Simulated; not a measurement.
`CO[SiH](F)O[SiH2]F` + `N[SiH3]` → `CO[SiH](N)F` + `F[SiH2]O[SiH3]`  (redistribution)

Computed with an electronic-structure code on PBE0-D4/def2-TZVP structures; ΔE is electronic, products minus reactants. CCSD(T)/CBS is the MP2 limit (def2-TZVPP, def2-QZVPP) plus CCSD(T) − MP2 in def2-TZVPP, frozen cores. This one scheme is used for every species. DFT in def2-TZVPP. B3LYP here is the variant with VWN-RPA as its local correlation; programs differ in this. One conformer a species, not always the lowest.

`CO[SiH](F)O[SiH2]F`:

Z-matrix (Å, degrees):
```
C
O 1 1.413
H 1 1.094 2 111.1
H 1 1.090 2 107.9 3 119.2
H 1 1.095 2 111.4 3 -121.8
Si 2 1.615 1 126.3 3 66.8
O 6 1.623 2 112.2 1 -58.9
F 6 1.583 2 105.8 1 -177.3
H 6 1.471 2 113.1 1 63.6
Si 7 1.621 6 149.9 2 -36.3
F 10 1.596 7 108.6 6 60.6
H 10 1.476 7 108.6 6 177.4
H 10 1.477 7 110.9 6 -57.2
```

`N[SiH3]`:

Cartesian coordinates in Å:
```
N -0.027 0.783 0.724
Si 0.072 -0.410 -0.511
H 0.522 0.679 1.562
H -0.914 1.212 0.932
H 1.510 -0.661 -0.790
H -0.556 -1.729 -0.198
H -0.607 0.126 -1.719
```

`CO[SiH](N)F`:

Cartesian coordinates in Å:
```
C -1.032 0.949 -1.296
O -0.008 0.746 -0.347
Si 0.388 -0.691 0.303
N 1.343 -0.361 1.651
F -0.989 -1.448 0.624
H -1.974 0.495 -0.975
H -0.755 0.533 -2.271
H -1.180 2.024 -1.410
H 1.108 -1.602 -0.611
H 1.944 -1.054 2.062
H 1.155 0.409 2.270
```

`F[SiH2]O[SiH3]`:

Z-matrix (Å, degrees):
```
Si
O 1 1.616
F 1 1.594 2 109.6
H 1 1.480 2 110.5 3 117.7
H 1 1.476 2 108.7 3 -117.5
Si 2 1.641 1 148.9 3 -67.9
H 6 1.483 2 109.6 1 90.2
H 6 1.486 2 109.9 1 -30.3
H 6 1.482 2 108.1 1 -150.1
```

Task: Is it downhill or uphill in electronic energy at CCSD(T)/CBS, and by how much? (Estimate.)

Result: Computed: Nearly level: ΔE = +2.5 kJ/mol.

Task: What do these levels give: r2SCAN-D4, PBE0-D4, B3LYP-D4, B2PLYP, PBE, PBE0, B3LYP, MP2/def2-TZVPP, SCS-MP2/def2-TZVPP, HF/def2-QZVPP, MP2/def2-QZVPP, SCS-MP2/def2-QZVPP? (Best estimate.)

Result: Computed: r2SCAN-D4 3.1, PBE0-D4 3.3, B3LYP-D4 3.1, B2PLYP 0.8, PBE 1.2, PBE0 1.1, B3LYP -0.2, MP2/def2-TZVPP 1.8, SCS-MP2/def2-TZVPP 1.3, HF/def2-QZVPP 0.5, MP2/def2-QZVPP 1.6, SCS-MP2/def2-QZVPP 1.1 kJ/mol.

Largest T1 diagnostic among the species: 0.012.

The D4 term adds +3.3 kJ/mol with B3LYP and +2.1 kJ/mol with PBE0; it sums over pairs of atoms, weighted by their polarisabilities, and B3LYP, whose exchange is more repulsive, gets the larger term.

Wall times of runs on species here (7 to 13 atoms): PBE0-D4/def2-TZVPP single point (4 runs), 0.6 to 3.8 s each on 2 to 4 threads, plus one NVIDIA H100 GPU for one of the runs; B3LYP-D4/def2-TZVPP single point (4 runs), 0.85 to 7.5 s each on 2 to 4 threads, plus one NVIDIA H100 GPU for one of the runs; PBE0-D4/def2-TZVP relaxation (4 runs), 4 to 95 s each on 2 to 4 threads, plus one NVIDIA H100 GPU for one of the runs; PBE0-D4/def2-TZVP vibrational analysis (3 runs), 15 s to 2.1 min each on 2 to 4 threads. They ran on AMD EPYC 7R13 or Arm Neoverse V2 (where recorded). Some hosts and some GPUs were shared, and the program was a development build.
